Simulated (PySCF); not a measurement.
Mapped SMILES: `[N:1]#[C:2][c:3]1[cH:4][cH:5][cH:6][c:7]([C:8]#[N:9])[c:10]1[C:11]#[N:12]`. Each H is labelled by its parent atom.

Calculated, not measured (PySCF 2.14.0 with density-fitted response routines): PBE0/pcSseg-1 with gauge-including orbitals, PBE0-D3(BJ)/def2-SVP geometry. Relativity neglected, gas phase, single conformer, fast rotation and ring inversion assumed for equivalent nuclei.

Shifts are taken against calculated references (same method and geometry level): 13C against TMS.

**Question.** Do the 13C shifts follow the atomic charges (in e)? Tabulate both.

**Answer.** 
| atoms | hybridisation | δ (ppm) | σ para (ppm) | Hirshfeld | IAO | Mulliken | ESP-fitted |
| --- | --- | --- | --- | --- | --- | --- | --- |
| C4/C6 | sp2 | 142.6 | -205 | -0.01 | -0.11 | +0.05 | -0.15 |
| C5 | sp2 | 136.9 | -206 | -0.02 | -0.12 | -0.05 | -0.09 |
| C10 | sp2 | 125.8 | -189 | +0.03 | -0.01 | +0.13 | -0.09 |
| C3/C7 | sp2 | 123.7 | -192 | +0.03 | -0.02 | -0.16 | +0.02 |
| C2/C8 | sp | 120.1 | -193 | +0.08 | +0.13 | +0.13 | +0.34 |
| C11 | sp | 118.4 | -192 | +0.08 | +0.13 | +0.11 | +0.39 |

Correlation coefficients of δ with charge over these carbons: Hirshfeld -0.93, IAO -0.91, Mulliken -0.25, ESP-fitted -0.81; with the paramagnetic shielding -0.88. Among the 4 sp2 carbons alone: Hirshfeld -0.91, IAO -0.92, Mulliken +0.23, ESP-fitted -0.81. With so few points, grouped by hybridisation, these coefficients are fragile. Charge is one influence among several: hybridisation and low-lying excitations act through the paramagnetic term.

Shifts are as computed. Against solution values, carbons near 30 ppm lie about +2 ppm off and those near 130 ppm about +5 ppm. Of 1309 compounds with measured shifts, 239 miss one by over three times the rms of a fit or turn the order of signals round; such compounds aren't used in these exercises.

Timing: the PBE0/pcSseg-1 NMR shielding run behind this (15 atoms in its input) took 12 s of wall time on 2 threads of AMD EPYC 9R45, with a peak memory of 1.8 GiB. The host was shared, so the time is rough.
